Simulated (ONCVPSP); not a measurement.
**Plane-wave convergence, ONCV potential for scandium**

Sc, optimised norm-conserving Vanderbilt (ONCV), made with ONCVPSP 4.0.1 (PBEsol, scalar-relativistic). Core [Ne], reference 3s2 3p6 3d1 4s2. Waves: 3s+4s: rc 1.75 bohr, ncon 4, nbas 7, qcut 6.6 1/bohr, 2 projectors; 3p: rc 1.25 bohr, ncon 4, nbas 7, qcut 6.4 1/bohr, 2 projectors, debl 0.3 Ha; 3d: rc 2.20 bohr, ncon 4, nbas 8, qcut 5.6 1/bohr, 2 projectors, debl 3.3 Ha. Local part: polynomial inside 1.10 bohr (lpopt 3, dvloc0 1 Ha). Core correction: polynomial model core, fcfact 0.65.

In the p channel the program set the typed energies aside and used -1.233, 0.250 Ha.

Problem. For each optimised wave give the share of its norm inside rc, the residual kinetic energy above qcut (Ha) and the cutoffs (Ha) for errors of 10, 1, 0.1 and 0.01 mHa per electron.

Solution.

```csv
wave,norm inside rc,residual KE,10 mHa,1 mHa,0.1 mHa,0.01 mHa
3s,0.938,5.8e-06,8.3,14.6,18.2,20.9
4s,0.044,5.8e-06,3.7,12.2,17.2,20.8
3p,0.624,2.1e-04,12.5,16.2,47.5,91.9
p projector 2,0.075,5.3e-05,10.5,14.5,18.4,48.5
3d,0.710,5.1e-04,12.2,14.8,40.8,52.3
d projector 2,0.193,2.5e-02,21.2,58.2,67.5,91.8
```

The occupied waves need 16 Ha and 47 Ha for 1 and 0.1 mHa. The cutoffs count occupied waves only; projector 2 of the d channel, the hardest unoccupied one, needs 58 Ha at the loose tolerance. 1 of 4 tests not solved or not reliable.

The ONCVPSP run behind this needed 2.5 s (wall time) on one thread (processor not recorded).
